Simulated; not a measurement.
Results of a calculation; reference values are marked as such.
Ionisation of Hs, [Rn] 5f14 6d6 7s2, to Hs+, [Rn] 5f14 6d5 7s2, under several functionals. Scalar-relativistic Kohn-Sham, spin-polarised, spherical densities, finite nucleus; open shells are filled with parallel spins first (spin-orbit coupling, left out, can overturn this in heavy ions); a radial shooting solver on a logarithmic mesh with Libxc functionals.

functional                                      E(Hs) (hartree)  Exc (hartree)  IE (eV)  -e(HOMO) (eV)  <r> HOMO (bohr)  IE error (eV)
MS2 meta-GGA                                        -42524.8252      -633.6004    7.994          3.924            2.141         +0.394
B86b exchange with PBE correlation                  -42527.5778      -638.7585    7.987          3.893            2.151         +0.387
revPBE                                              -42526.0471      -637.2890    7.821          3.755            2.156         +0.221
PBEsol                                              -42515.7204      -627.0697    8.023          3.927            2.145         +0.423
TASK exchange with Perdew-Wang LDA correlation      -42528.8153      -631.3774    6.860          2.982            2.153         -0.740
XLYP                                                -42528.6020      -639.7235    8.067          3.931            2.163         +0.467
exchange-only LDA                                   -42493.3407      -604.7326    6.779          2.790            2.190         -0.821

NIST Atomic Spectra Database: 7.6 eV (semi-empirical). Closest: revPBE. The Delta-SCF values span 1.29 eV, the total energies 35.47 hartree. The highest occupied level is 6d. Open shells are spherical and high-spin; term and fine-structure splittings are not resolved. Spin-orbit splitting is averaged out at the scalar-relativistic level.

Timing: 14 timed runs behind this needed 0.34 to 0.43 s of wall time each (median 0.39 s), on one thread (processor not recorded).
